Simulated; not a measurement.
`C[SiH]([SiH3])[SbH2]` + H–F → `C[SiH](F)[SiH3]` + `[SbH3]`  (cleavage of the Si–Sb bond)

Computed with an electronic-structure code on PBE0-D4/def2-TZVP structures; ΔE is electronic, products minus reactants. CCSD(T)/CBS adds triple-zeta CCSD(T) − MP2 to the extrapolated MP2 energy (def2 sets, frozen cores). This one scheme is used for every species. DFT in def2-TZVPP. def2 core potentials past Kr. For Sb outer-core shells are correlated without core-valence functions, which leaves a few kJ/mol of doubt a bond.

```tsv
species	LDA (SPW92) energy (Eh)
`C[SiH]([SiH3])[SbH2]`	-859.66475
H–F	-99.83933
`C[SiH](F)[SiH3]`	-717.90983
`[SbH3]`	-241.62498
```

Problem. Work out ΔE.

Solution. ΔE = (-717.90983) + (-241.62498) − (-859.66475) − (-99.83933) = -0.03073 Eh = -80.7 kJ/mol. CCSD(T)/CBS gives -80.2 kJ/mol.

Largest T1 diagnostic among the species: 0.014.

At CCSD(T), def2-SVP lies −5.5 kJ/mol from the extrapolated value and def2-TZVPP −7.6 kJ/mol. Leaving LDA and LC-ωPBE aside and taking each functional with its dispersion term where it has one, the values, not all of them listed here, spread over 37.0 kJ/mol, from B97M-V to revPBE-D4. The D4 term adds +15.1 kJ/mol with B3LYP and +8.6 kJ/mol with PBE0; it sums over pairs of atoms, weighted by their polarisabilities, and B3LYP, whose exchange is more repulsive, gets the larger term.

B3LYP here is the variant with VWN-RPA as its local correlation; programs differ in this.

Wall times of runs on species here (2 to 13 atoms): revPBE-D4/def2-TZVPP single point (4 runs), 0.15 to 3.5 s each; CCSD(T)/def2-SVP single point (4 runs), 0.15 to 12 s each; PBE0-D4/def2-TZVP relaxation (4 runs), 0.76 to 65 s each; PBE0-D4/def2-TZVP vibrational analysis (4 runs), 1.2 s to 5.2 min each. They ran on 2 to 4 threads of Arm Neoverse N1 or Intel Xeon Platinum 8488C (where recorded). Some hosts were shared, and the program was a development build.
